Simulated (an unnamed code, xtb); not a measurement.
Ranking isomers of C4H6O2Si

4 gas-phase structures of C4H6O2Si, from a drawn sample of its isomers (lower ones may exist). Each was relaxed with GFN2-xTB:

A. `Oc1occc1[SiH3]`, a singlet
B. `Oc1cc([SiH3])co1`, a singlet
C. `Oc1coc([SiH3])c1`, a singlet
D. `Oc1ccoc1[SiH3]`, a singlet

Which do you expect lowest at r2SCAN-D4/def2-SVP, and how would the others follow?

Calculated order at r2SCAN-D4/def2-SVP: A (0.0), B (1.5), D (6.3), C (7.5) kcal/mol.

Energies above the lowest of each column, in kcal/mol; the last columns are at PBE-D3(BJ)/def2-SVP geometries:

```tsv
structure	GFN2-xTB	HF/STO-3G	r2SCAN-D4/def2-SVP	PBE-D3(BJ)/def2-SVP	CCSD(T)/def2-SVP + ΔMP2/def2-TZVPP
A	0.0	0.0	0.0	0.0	0.0
B	1.3	0.7	1.5	1.1	0.9
D	2.7	4.5	6.3	5.3	5.7
C	3.8	5.0	7.5	6.7	6.9
```

Every level run on A puts it lowest or level with the lowest. Some further structures that were screened fall inside this span and aren't listed. Flexible structures stand in one conformer each, not always the lowest. ΔMP2 is the change of the MP2 energy from the smaller to the larger basis.

Over these structures GFN2-xTB departs from r2SCAN-D4/def2-SVP by 1.8 kcal/mol on average once a common shift is removed. The r2SCAN-D4/def2-SVP energy: about 3.3 s on a shared host (unnamed code).

Hardware used for the timed runs behind this: 2 threads of Intel Xeon Platinum 8375C (Ice Lake). The machines were shared with other jobs. The unnamed code was a development build.
